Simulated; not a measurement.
The numbers below are computed, except where a source is named.
Spin polarisation of the 5f8 shell in Bk3+. Start: [Rn] 5f(up 4, down 4); electrons of 5f are moved from spin down to spin up, other shells keep equal spins. Level of theory: scalar-relativistic Kohn-Sham, PBE, spin-polarised, spherical densities, finite nucleus; Fermi nuclear charge, rms radius of each element as measured or else 0.836 A^(1/3) + 0.57 fm (a radial shooting solver on a logarithmic mesh with Libxc functionals).

moment (Bohr magnetons)  E - E(0) (eV)  e(5f up) (eV)  e(5f down) (eV)  6p down minus up (eV)  6s down minus up (eV)  5d down minus up (eV)
0                                0.000        -31.816          -31.816                 0.000                 0.000                 0.000
1                               -0.149        -32.103          -31.509                  0.397                  0.549                  0.606
2                               -0.595        -32.371          -31.182                  0.795                  1.098                  1.213
3                               -1.339        -32.620          -30.834                  1.194                  1.650                  1.820
4                               -2.381        -32.850          -30.466                  1.596                  2.205                  2.428
5                               -3.724        -33.060          -30.076                  2.001                  2.764                  3.037
6                               -5.366        -33.250          -29.663                  2.411                  3.328                  3.648

At moment 6 the spin-polarisation energy is -5.366 eV and the 5f exchange splitting 3.588 eV, that is 0.598 eV per Bohr magneton; E = -I m^2/4 would give I = 0.596 eV.

Run times: 7 timed runs behind this needed 0.43 to 0.44 s of wall time each (median 0.44 s), on one thread (processor not recorded).
